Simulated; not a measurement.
Neutral francium, [Rn] 7s1. Calculated with a radial shooting solver on a logarithmic mesh with Libxc functionals: non-relativistic Kohn-Sham, exchange-only LDA, spin-polarised, spherical densities, point nucleus. Every spin shell is full or empty, so the densities are truly spherical. Functionals are evaluated on that one density, not self-consistently. Rank these exchange functionals by their error against the exact value of the orbitals, and give that value: LDA, revPBE, RPBE, PW91, OPTX, AM05, SOGGA, B86b, G96, EV93, APBE, MS2, Tao-Mo, TASK, MVS.

Answer. Exact: -394.155 hartree. From best to worst, with 100 (|E| - |E exact|)/|E exact| (equal figures are ties): PW91 +0.01, MVS +0.03, B86b -0.04, APBE +0.19, RPBE -0.27, revPBE -0.30, G96 +0.43, EV93 -0.58, MS2 -0.70, Tao-Mo -0.87, SOGGA -1.78, TASK -1.79, OPTX +1.94, AM05 -3.52, LDA -3.70.

Timing: the calculation behind this took 0.27 s (wall time) on one thread (processor not recorded).
